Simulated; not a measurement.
`C=C=C[SiH2]C` + `BBr` → `C[SiH2]BBr` + `C=C=C`  (formal exchange of groups at the Si–C bond)

Calculated with an electronic-structure code (gas phase, PBE0-D4/def2-TZVP geometries, no zero-point term in ΔE). CCSD(T)/CBS adds triple-zeta CCSD(T) − MP2 to the extrapolated MP2 energy (def2 sets, frozen cores). This one scheme is used for every species. Functionals use def2-TZVPP. For Br outer-core shells are correlated without core-valence functions, which leaves a few kJ/mol of doubt a bond. Scalar relativity is left out up to krypton. One conformer a species, not always the lowest.

`C=C=C[SiH2]C`:

Cartesian coordinates in Å:
```
C -0.979 1.955 1.135
C -1.193 0.917 0.379
C -1.357 -0.131 -0.373
Si 0.079 -1.230 -0.835
C 1.660 -0.613 -0.065
H -1.047 1.885 2.215
H -0.740 2.921 0.704
H -2.358 -0.362 -0.735
H 0.193 -1.268 -2.321
H -0.221 -2.619 -0.386
H 2.497 -1.259 -0.340
H 1.886 0.402 -0.402
H 1.581 -0.597 1.024
```

`BBr`:

Z-matrix (Å, degrees):
```
B
Br 1 1.891
H 1 1.188 2 117.8
H 1 1.188 2 117.8 3 180.0
```

`C[SiH2]BBr`:

Z-matrix (Å, degrees):
```
C
Si 1 1.871
H 1 1.092 2 110.7
H 1 1.092 2 111.0 3 -120.3
H 1 1.092 2 110.7 3 119.4
B 2 2.012 1 114.0 3 -59.7
H 2 1.494 1 110.7 3 179.3
H 2 1.494 1 110.6 3 61.4
Br 6 1.904 2 120.7 1 -0.2
H 6 1.193 2 124.5 1 179.9
```

`C=C=C`:

```xyz
7

C     0.170    1.287    0.057
C     0.000    0.000    0.000
C    -0.170   -1.287   -0.057
H    -0.662    1.969   -0.085
H     1.148    1.716    0.248
H    -0.072   -1.825   -0.994
H    -0.413   -1.861    0.831
```

Problem. Is it downhill or uphill in electronic energy at CCSD(T)/CBS, and by how much? (Estimate.)

Solution. The calculation gave: Uphill: ΔE = +30.7 kJ/mol.

Problem. What do these levels give: r2SCAN-D4, PBE0-D4, PBE, HF/def2-TZVPP, SCS-MP2/def2-QZVPP, CCSD/CBS(def2)? (Estimate.)

Solution. The calculation gave: r2SCAN-D4 29.8, PBE0-D4 26.2, PBE 20.8, HF/def2-TZVPP 37.9, SCS-MP2/def2-QZVPP 39.0, CCSD/CBS(def2) 30.7 kJ/mol.

Largest T1 diagnostic among the species: 0.012.

From PBE to PBE0 (25 % exact exchange), in def2-TZVPP and without D4, ΔE moves by +4.1 kJ/mol.

Wall-clock times of runs on species here (4 to 13 atoms): PBE0-D4/def2-TZVPP single point (4 runs), 0.7 to 2.7 s each on 2 to 4 threads; r2SCAN-D4/def2-TZVPP single point (4 runs), 1.5 to 3.7 s each on 2 to 4 threads; PBE0-D4/def2-TZVP relaxation (4 runs), 4.2 to 27 s each on 2 to 4 threads; MP2/def2-QZVPP single point (2 runs), 16 to 25 s each on 4 threads; CCSD(T)/def2-TZVPP single point (4 runs), 4.1 s to 2.1 min each on 2 to 4 threads; CCSD(T)/def2-QZVPP single point (2 runs), 42 s to 1.9 min each on 2 to 4 threads. They ran on various AMD EPYC, Arm Neoverse and Intel Xeon processors (where recorded). Some hosts were shared with other jobs. The program was a development build.
